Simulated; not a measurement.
A set of 12 reactions (isomerisation), with CCSD(T)/CBS values in kJ/mol:

```
                                                 reaction      ΔE
                  `[SiH3][SiH]1CBC1` → `CB[SiH]1C[SiH2]1`    58.6
                            `C=NC(C)(O)F` → `CC(F)C(=N)O`   -31.4
`F[C@@H]1[O][Ge@H]1[SiH3]` → `[OH][Ge]1([F])[CH2][SiH2]1`  -187.2
                             `NCB(O)[SeH]` → `B[Se]C(N)O`   200.4
                                   `CC1NB1N` → `B/C=N/CN`   231.8
                                   `CC#CNC` → `C=NC(=C)C`   -84.3
                   `C[C@H]1C[Si@H]1Cl` → `[SiH3]/C=C\CCl`   115.3
                     `C[O][Ge][O]C` → `O=C(O)[CH2][GeH3]`    31.2
                         `C=CC(=C)[SiH3]` → `CC#CC[SiH3]`    38.0
                      `C[SiH2][SiH2]F` → `F[SiH2]C[SiH3]`   -20.7
                   `CO[SiH2]C[SiH3]` → `C[SiH](C)O[SiH3]`  -206.0
                    `C=[N][GeH2][CH3]` → `C[C](=N)[GeH3]`    28.8
```

Program: an electronic-structure code. Geometries: PBE0-D4/def2-TZVP. ΔE: electronic, gas phase. CBS: MP2 limit from def2 TZ/QZ plus the TZ coupled-cluster correction, frozen cores. Double bonds are as drawn, so ΔE can hold a change between cis and trans. Functionals use def2-TZVPP. B3LYP here is the variant with VWN-RPA as its local correlation; programs differ in this. For Ge, Se outer-core shells are correlated without core-valence functions, which leaves a few kJ/mol of doubt a bond. Scalar relativity is left out up to krypton. Each species was taken in one conformer, which may not be the lowest.

Q: Give the mean, mean absolute and largest difference (level minus CCSD(T)/CBS, kJ/mol) for: PBE-D4, PBE0-D4, B3LYP-D4, ωB97X-V, ωB97M-V, PBE, r2SCAN, PBE0, B3LYP, HF/def2-TZVPP, CCSD/def2-TZVPP, HF/def2-QZVPP, SCS-MP2/def2-QZVPP, HF/CBS(def2). (Best estimate.)

A: The calculation gave: 
| level | mean | mean absolute | largest |
| --- | --- | --- | --- |
| PBE-D4 | 2.0 | 11.5 | 28.2 |
| PBE0-D4 | 2.3 | 9.5 | 17.8 |
| B3LYP-D4 | 1.6 | 5.5 | 16.6 |
| ωB97X-V | 1.9 | 5.7 | 11.8 |
| ωB97M-V | 1.6 | 3.9 | 9.9 |
| PBE | 2.4 | 12.1 | 29.6 |
| r2SCAN | 1.0 | 7.4 | -15.4 |
| PBE0 | 2.6 | 10.2 | 18.0 |
| B3LYP | 2.2 | 6.7 | 19.0 |
| HF/def2-TZVPP | -0.6 | 15.1 | 52.8 |
| CCSD/def2-TZVPP | -0.7 | 4.1 | -12.9 |
| HF/def2-QZVPP | -0.5 | 15.2 | 53.6 |
| SCS-MP2/def2-QZVPP | -0.6 | 4.3 | -11.5 |
| HF/CBS(def2) | -0.5 | 15.2 | 53.7 |

The largest T1 diagnostic in the set is 0.016, for `F[C@@H]1[O][Ge@H]1[SiH3]` (customary mark 0.02).

CCSD(T)/CBS is a level of theory with its own doubt, and the functionals carry their triple-zeta basis error, so these figures describe this set and don't rank the functionals.

Wall times of runs on species here (10 to 15 atoms): PBE-D4/def2-TZVPP single point (24 runs), 1.4 to 6.5 s each on 2 to 4 threads, plus one NVIDIA H100 GPU for 2 of the runs; wB97X-V/def2-TZVPP single point (24 runs), 2.5 to 15 s each on 2 to 4 threads, plus one NVIDIA H100 GPU for 2 of the runs; MP2/def2-QZVPP single point (24 runs), 3.8 to 47 s each on 2 to 4 threads, plus one NVIDIA H100 GPU for 2 of the runs; CCSD(T)/def2-TZVPP single point (24 runs), 4.4 s to 17 min each on 2 to 4 threads, plus one NVIDIA H100 GPU for 2 of the runs. They ran on various AMD EPYC, Arm Neoverse and Intel Xeon processors (where recorded). Some hosts and some GPUs were shared, and the program was a development build.
